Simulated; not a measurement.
A set of 12 reactions (ligand exchange), with CCSD(T)/CBS values in kJ/mol:

```json
{"reaction": "`[OH][GaH][CH2][SiH3]` + H₂S → `[OH][GaH][SH]` + `C[SiH3]`", "ΔE": "-89.8"}
{"reaction": "`[CH3][AlH][SnH3]` + `OCS` → `[CH3][AlH][O]CS` + `[SnH4]`", "ΔE": "-118.4"}
{"reaction": "`N[SiH2][SiH](F)Br` + CH₃NH₂ → `CN[SiH](F)Br` + `N[SiH3]`", "ΔE": "-83.7"}
{"reaction": "`[SiH3][NH][SbH2]` + `N=CS` → `[SiH3]/N=C\\S` + `[NH2][SbH2]`", "ΔE": "20.9"}
{"reaction": "`[CH3][Zn][CH2][AlH2]` + `CNC` → `[CH3][Zn][N](C)C` + `[CH3][AlH2]`", "ΔE": "1.6"}
{"reaction": "`[NH2][InH2]` + `OBF` → `FB[O][InH2]` + NH₃", "ΔE": "-45.0"}
{"reaction": "`O[SiH]([SiH3])[SeH]` + `[OH][AlH2]` → `O[SiH]([SiH3])[O][AlH2]` + H₂Se", "ΔE": "-54.1"}
{"reaction": "`O[SiH]([SiH3])[GeH3]` + `[OH][AlH2]` → `O[SiH]([SiH3])[O][AlH2]` + GeH₄", "ΔE": "-114.1"}
{"reaction": "`B[SiH](C)[SiH3]` + H₂Se → `C[SiH]([SiH3])[SeH]` + BH₃", "ΔE": "-80.8"}
{"reaction": "`[OH][Ga]([SH])[SH]` + `CNC` → `C[N](C)[Ga]([OH])[SH]` + H₂S", "ΔE": "48.7"}
{"reaction": "`[NH2][MgH]` + H₂S → `[MgH][SH]` + NH₃", "ΔE": "-76.5"}
{"reaction": "`[NH2][Ga]([NH2])[OH]` + H₂S → `[NH2][Ga]([NH2])[SH]` + H₂O", "ΔE": "-36.2"}
```

Calculated with an electronic-structure code (gas phase, PBE0-D4/def2-TZVP geometries, no zero-point term in ΔE). CBS: MP2 limit from def2 TZ/QZ plus the TZ coupled-cluster correction, frozen cores. This one scheme is used for every species. DFT in def2-TZVPP. B3LYP here is the variant with VWN-RPA as its local correlation; programs differ in this. Elements past krypton have def2 core potentials. For Br, Ga, Ge, In, Mg, Sb, Se, Sn outer-core shells are correlated without core-valence functions, which leaves a few kJ/mol of doubt a bond. Scalar relativity is left out up to krypton. Each species was taken in one conformer, which may not be the lowest. Close contacts that the SMILES don't draw, and that count in the energies: S···Al 2.56 Å in `[CH3][AlH][O]CS`.

Problem. Give the mean, mean absolute and largest difference (level minus CCSD(T)/CBS, kJ/mol) for: PBE-D4, B3LYP-D4, ωB97X-V, ωB97M-V, B2PLYP, PBE, r2SCAN, HF/def2-TZVPP, MP2/def2-TZVPP, HF/def2-QZVPP, SCS-MP2/def2-QZVPP, HF/CBS(def2), MP2/CBS(def2), CCSD/CBS(def2). (An estimate is asked.)

Solution. The program gave:
```tsv
level	mean	mean absolute	largest
PBE-D4	5.5	9.3	20.8
B3LYP-D4	-0.9	4.3	-7.1
ωB97X-V	-0.3	3.5	-8.3
ωB97M-V	-0.8	3.3	-10.3
B2PLYP	-1.1	4.8	-8.7
PBE	6.7	10.6	20.7
r2SCAN	-0.4	5.9	-14.0
HF/def2-TZVPP	-5.7	11.8	-30.6
MP2/def2-TZVPP	-2.8	3.9	-11.4
HF/def2-QZVPP	-6.3	12.0	-33.6
SCS-MP2/def2-QZVPP	-2.9	4.5	-9.9
HF/CBS(def2)	-6.4	12.1	-34.0
MP2/CBS(def2)	-2.1	3.3	-12.8
CCSD/CBS(def2)	-0.1	1.8	-4.2
```

The largest T1 diagnostic in the set is 0.016, for `[NH2][InH2]` (customary mark 0.02).

CCSD(T)/CBS is a level of theory with its own doubt, and the functionals carry their triple-zeta basis error, so these figures describe this set and don't rank the functionals.

Wall times of runs on species here (3 to 14 atoms): PBE0-D4/def2-TZVPP single point (40 runs), 0.2 to 7.5 s each on 2 to 4 threads, plus one NVIDIA H100 GPU for one of the runs; B97M-V/def2-TZVPP single point (32 runs), 0.55 to 20 s each on 2 to 4 threads; PBE0-D4/def2-TZVP relaxation (40 runs), 0.6 s to 3.6 min each on 2 to 4 threads, plus one NVIDIA H100 GPU for 3 of the runs; PBE0-D4/def2-TZVP vibrational analysis (32 runs), 0.8 s to 3.4 min each on 2 to 4 threads, plus one NVIDIA H100 GPU for 2 of the runs. They ran on various AMD EPYC, Arm Neoverse and Intel Xeon processors (where recorded). Some hosts and some GPUs were shared, so the times are rough. The program was a development build.
